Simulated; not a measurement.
Values are calculated unless marked as measured or tabulated.
Species: the calcium ion Ca3+. Configuration: [Ne] 3s2 3p5.

Level of theory: scalar-relativistic Kohn-Sham, BLYP, spin-unpolarised, spherical densities, finite nucleus; Fermi nuclear charge, rms radius 3.4776 fm (a radial shooting solver on a logarithmic mesh with Libxc functionals).

Energy parts (hartree):
part                       energy
total                  -678.01649
kinetic                 682.71149
electron-nucleus      -1589.01261
Hartree                 263.56854
exchange-correlation    -35.28392

Orbitals (lengths in bohr, moments of r in powers of bohr; r(90%) holds 90 % of the orbital's charge):
orbital  occ.  eigenvalue (hartree)  r(90%)     <r^2>      <r^4>      <r>
1s          2             -146.5533   0.137  0.007942  0.0001625  0.07684
2s          2             -16.53726   0.567    0.1571    0.04377   0.3642
2p          6             -13.62305   0.540    0.1327    0.03664   0.3274
3s          2              -2.90783    1.67     1.450      3.343    1.123
3p          5              -2.18707    1.84     1.701      4.877    1.207

The highest occupied level is 3p at -59.513 eV. The density falls to 0.001 e/bohr^3 at r = 2.82 bohr. The electron density at the nucleus is 6196 e/bohr^3 (large components only). For comparison, the ionisation energy in NIST's Atomic Spectra Database is 67.273 eV (semi-empirical). In exact Kohn-Sham theory the highest level is minus the ionisation energy, but local and semilocal functionals leave it too shallow, through self-interaction and a potential that decays too fast; potentials with the right tail come closer.

Beside tabulated values, note that spin-unpolarised runs miss the spin-polarisation part of the exchange energy of open shells.

The run behind this took 0.1 s (wall time) on one thread (processor not recorded).
